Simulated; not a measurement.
Input:

Input:
```yaml
crystal:
  periodic: [false, false, false]
  atoms:
    - {symbol: B, position_ang: [0.07459064, -0.03728028, -0.78209514]}
    - {symbol: Cl, position_ang: [-0.02511850, 0.07028252, 0.72004279]}
basis:
  gaussian:
    orbitals: def2-TZVP
hamiltonian:
  xc: b3lyp
  dispersion: d3bj
total_charge: 1
magnetization: {spin_polarized: true, initial_magnetization: 1}
relax: {f_tol: 0.002, max_steps: 150}
```

Task: Which total energy does the run end on?

Result: -484.66159 Eh (B3LYP-D3(BJ)/def2-TZVP). The basis has 68 functions.
